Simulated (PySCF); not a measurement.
sodium chloride (ClNa), singlet, geometry from GFN2-xTB (such geometries of metal compounds can be far from the true shape); M06/cc-pVTZ in PySCF.

Starting point, a job that works:

The PySCF input:
```python
from pyscf import gto, scf, dft

mol = gto.Mole()
mol.atom = '''
    Na   -0.000000   -0.000000   -1.363281
    Cl    0.000000    0.000000    0.882123
'''
mol.basis = 'cc-pvtz'
mol.charge = 0
mol.spin = 0
mol.verbose = 3
mol.build()

mf = dft.RKS(mol)
mf.xc = 'm06'
mf.kernel()
mf.analyze()
```

It converges to -622.55725 Eh.

Edit:
```diff
 mol.atom = '''
-    Na   -0.000000   -0.000000   -1.363281
-    Cl    0.000000    0.000000    0.882123
+Na   -0.00000000   -0.00000000   -1.36328114
+Cl    0,00000000    0.00000000    0.88212309
 '''
```

Task: What does the program do after this edit?

Result: A coordinate of atom 2 has a decimal comma. The run ends without an error, but with the wrong result: -621.95712 Eh against -622.55725 Eh for the correct input (376.6 kcal/mol). Signs: nuclear repulsion 72.59 Eh in place of 44.07 Eh.

Edit:
```diff
 mol.atom = '''
-    Na   -0.000000   -0.000000   -1.363281
-    Cl    0.000000    0.000000    0.882123
+Na   -0.00000000   -0.00000000   -1.36328114
+Cl    0.00000000    0.00000000
 '''
```

Task: Predict the outcome of the edited job.

Result: The z coordinate of atom 2 was lost. The run stops with an error: `ValueError: Coordinates error in Cl    0.00000000    0.00000000`.

Edit:
```diff
 mf.xc = 'm06'
+mf.max_cycle = 3
 mf.kernel()
```

Task: What does the program do after this edit?

Result: max_cycle is too small for the SCF. The run doesn't converge: `SCF not converged.`.

Edit:
```diff
 mf = dft.RKS(mol)
-mf.xc = 'm06'
+mf.functional = 'm06'
 mf.kernel()
```

Task: What does the program do after this edit?

Result: The functional was set on a name that is no attribute, so the default LDA ran. The run ends without an error, but with the wrong result: -620.25684 Eh against -622.55725 Eh for the correct input (2.30 Eh). Signs: functional in use LDA,VWN in place of m06.
